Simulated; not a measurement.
Lr IV, 100 electrons, occupied as [Rn] 5f14.

Method: Dirac Kohn-Sham, PBE, spin-unpolarised, spherical densities, finite nucleus; Fermi nuclear charge, rms radius 5.95 fm (estimated from 0.836 A^(1/3) + 0.57 fm); computed with a radial shooting solver on a logarithmic mesh with Libxc functionals.

Energy parts (hartree):
part                        energy
total                  -37724.9731
kinetic                 49648.3479
electron-nucleus      -100514.9972
Hartree                 13735.4470
exchange-correlation     -593.7709

Orbitals (lengths in bohr, moments of r in powers of bohr; r(max) is where P^2 peaks; r(90%) holds 90 % of the orbital's charge):
| orbital | occ. | eigenvalue (hartree) | r(90%) | r(max) |
|---|---|---|---|---|
| 1s1/2 | 2 | -5632.825 | 0.0215 | 0.006496 |
| 2s1/2 | 2 | -1101.152 | 0.0753 | 0.04045 |
| 2p1/2 | 2 | -1068.170 | 0.0643 | 0.02771 |
| 2p3/2 | 4 | -817.1684 | 0.0801 | 0.03820 |
| 3s1/2 | 2 | -288.2361 | 0.183 | 0.1151 |
| 3p1/2 | 2 | -272.6381 | 0.175 | 0.1056 |
| 3p3/2 | 4 | -213.1260 | 0.204 | 0.1261 |
| 3d3/2 | 4 | -188.6336 | 0.181 | 0.09607 |
| 3d5/2 | 6 | -177.4792 | 0.189 | 0.1013 |
| 4s1/2 | 2 | -78.71021 | 0.381 | 0.2550 |
| 4p1/2 | 2 | -71.33539 | 0.380 | 0.2498 |
| 4p3/2 | 4 | -54.96758 | 0.435 | 0.2882 |
| 4d3/2 | 4 | -43.37148 | 0.435 | 0.2746 |
| 4d5/2 | 6 | -40.51941 | 0.451 | 0.2850 |
| 4f5/2 | 6 | -25.24029 | 0.440 | 0.2364 |
| 4f7/2 | 8 | -24.43421 | 0.447 | 0.2409 |
| 5s1/2 | 2 | -19.11306 | 0.755 | 0.5157 |
| 5p1/2 | 2 | -15.99833 | 0.781 | 0.5244 |
| 5p3/2 | 4 | -11.65297 | 0.899 | 0.5998 |
| 5d3/2 | 4 | -7.10319 | 0.996 | 0.6308 |
| 5d5/2 | 6 | -6.46734 | 1.04 | 0.6540 |
| 5f5/2 | 6 | -1.42150 | 1.53 | 0.7559 |
| 5f7/2 | 8 | -1.32342 | 1.59 | 0.7723 |
| 6s1/2 | 2 | -3.52367 | 1.67 | 1.074 |
| 6p1/2 | 2 | -2.57024 | 1.87 | 1.156 |
| 6p3/2 | 4 | -1.88194 | 2.25 | 1.375 |

The highest occupied level is 5f7/2 at -36.012 eV. Summed over all electrons, <r^2> = 46.55 bohr^2, which gives a Langevin (diamagnetic) susceptibility term of -36.9 x 10^-6 cm^3/mol.

The calculation behind this needed 0.18 s (wall time) on one thread (processor not recorded).
